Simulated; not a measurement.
Reactions of F₂H₅NSi₂, SMILES `N[Si](F)(F)[SiH3]`.

Isolated molecules relaxed with PBE0-D4/def2-TZVP; ΔE leaves out vibrations. CCSD(T)/CBS adds triple-zeta CCSD(T) − MP2 to the extrapolated MP2 energy (def2 sets, frozen cores). This one scheme is used for every species. DFT in def2-TZVPP. For Ge outer-core shells are correlated without core-valence functions, which leaves a few kJ/mol of doubt a bond. Scalar relativity is left out up to krypton. One conformer a species, not always the lowest.

```csv
reaction,r2SCAN-D4 (kcal/mol),CCSD/CBS(def2) (kcal/mol),HF/CBS(def2) (kcal/mol),CCSD(T)/CBS(def2) (kcal/mol)
`N[Si](F)(F)[SiH3]` + `[NH2][GeH3]` → `[NH2][GeH2][Si](N)(F)F` + SiH₄,-2.7,-3.2,-2.4,-3.2
`N[Si](F)(F)[SiH3]` + ethylene → `C=C[Si](F)(F)[SiH3]` + NH₃,15.2,15.9,18.4,15.3
`N[Si](F)(F)[SiH3]` + CH₃OH → `CO[Si](N)(F)[SiH3]` + H–F,9.9,9.2,12.4,8.6
`N[Si](F)(F)[SiH3]` + HCl → `N[Si](F)(F)Cl` + SiH₄,-27.1,-27.1,-31.3,-26.7
`N[Si](F)(F)[SiH3]` + H₂ → `F[SiH](F)[SiH3]` + NH₃,14.9,13.1,10.6,13.8
`N[Si](F)(F)[SiH3]` + `C=O` → `O=C[Si](F)(F)[SiH3]` + NH₃,22.3,22.8,25.6,22.2
```

Largest T1 diagnostic: 0.015, for `C=O`.

Wall-clock times of runs on species here: PBE0-D4/def2-TZVP vibrational analysis (11 runs), 0.15 s to 2 min each. They ran on 2 to 4 threads of AMD EPYC 7R13 or Arm Neoverse V1 (where recorded). Some shared hosts; development build.
